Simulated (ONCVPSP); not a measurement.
## Am (Z = 95): one change to an ONCV potential, before and after

| Property | Result |
| --- | --- |
| Element | Am |
| Generator | ONCVPSP 4.0.1 |
| Type | optimised norm-conserving Vanderbilt (ONCV) |
| Functional | PBE |
| Relativity | scalar-relativistic |
| Frozen core | [Xe] 4f14 5d10 |
| Valence charge | 17 |
| Reference configuration | 5f7 6s2 6p6 7s1.5 7p0.5 |
| Partial waves | 6s+7s: rc 2.05 bohr, ncon 4, nbas 8, qcut 6 1/bohr, 3 projectors, debl 2.4 Ha; 6p+7p: rc 2.75 bohr, ncon 5, nbas 9, qcut 4.5 1/bohr, 3 projectors, debl 0.6 Ha; d scattering state at 0.08 Ha: rc 2.95 bohr, ncon 4, nbas 8, qcut 3.2 1/bohr, 2 projectors, debl 1.9 Ha; 5f: rc 1.55 bohr, ncon 3, nbas 8, qcut 11.8 1/bohr, 2 projectors, debl 2.6 Ha |
| Local potential | polynomial inside 1.00 bohr (lpopt 5, dvloc0 6 Ha) |
| Core correction | Teter function fitted to the true core (icmod 2), fcfact 0.25 |

In the d channel the program set the typed energies aside and used 0.050, 1.950 Ha.

All-electron outer shells of the reference configuration (PBE, scalar-relativistic, ld1.x):

| shell | level (eV) | outermost node (bohr) | outermost maximum (bohr) |
| --- | --- | --- | --- |
| 5d | -111.97 | 0.41 | 0.75 |
| 6s | -51.67 | 0.73 | 1.26 |
| 6p | -23.70 | 0.83 | 1.52 |
| 7s | -4.40 | 1.66 | 3.39 |
| 5f | -3.35 | 0.41 | 0.96 |
| 7p | -1.33 | 2.14 | 5.06 |

Change: s: qcut 3.7; p: qcut 2.8; d: qcut 2; f: qcut 7.3.

Cutoffs: the cutoffs (Ha) at which the residual kinetic energy of the hardest occupied pseudo-wave falls to 1 and 0.1 mHa per electron; they do not see the model core or the augmentation charge, which bear on the density cutoff. Errors are all-electron minus pseudo energies relative to the spin-unpolarised reference configuration.

Task: What does the change do?

Result: The potential gets harder (49 Ha and 56 Ha → 116 Ha and 205 Ha); the bound ghosts move from s to d, p, s; the lowest positive-energy flag moves from p at 12.8 eV to none; of the 4 tests that both files solve, the error grows in 1 and shrinks in 0 by more than 15 % and 0.3 meV (median size 7.4 → 7.8 meV).

```tsv
quantity	base	changed
cutoff, loose	49 Ha	116 Ha
cutoff, tight	56 Ha	205 Ha
loose cutoff by channel	s 13 Ha, p 5.1 Ha, f 49 Ha	s 26 Ha, p 8.8 Ha, f 116 Ha
bound ghosts	s	s, p, d
GHOST(+) flags under 300 eV	p at 12.8 eV, d at 115.4 eV	none
error for 5f7 6s2 6p6 7s2 7p0, meV [ΔE -1.50 eV]	+1.0	+1.0
error for 5f7 6s2 6p6 7s1 7p0, meV [ΔE 4.89 eV]	-3.6	-3.6
error for 5f7 6s2 6p6 7s0 7p0, meV [ΔE 16.77 eV]	-11	-12
error for 5f7 6s1 6p6 7s2 7p0, meV [ΔE 54.53 eV]	-69	-174
s: phases at 2.08 bohr within 0.05 rad from the reference energy up to (Ha; the scan ends near 5)	to the end of the scan	to the end of the scan
p: phases at 2.78 bohr within 0.05 rad from the reference energy up to (Ha; the scan ends near 5)	4.7	4.7
d: phases at 2.99 bohr within 0.05 rad from the reference energy up to (Ha; the scan ends near 5)	4.1	4.8
f: phases at 1.58 bohr within 0.05 rad from the reference energy up to (Ha; the scan ends near 5)	to the end of the scan	4.0
rms error of d²Exc/dni dnj with the model core, mHa	1.04	1.48
```

 A true bound ghost makes a file unfit for plane-wave use even where its test errors are small: the radial tests pick states by their node count and pass the ghost by.

The phases are scanned on a grid, which can step over a narrow ghost, so a range of agreement may be shorter than given.

Run times: of two timed runs behind this, the shorter needed 7.6 s of wall time and the longer 7.9 s, on one thread (processor not recorded).
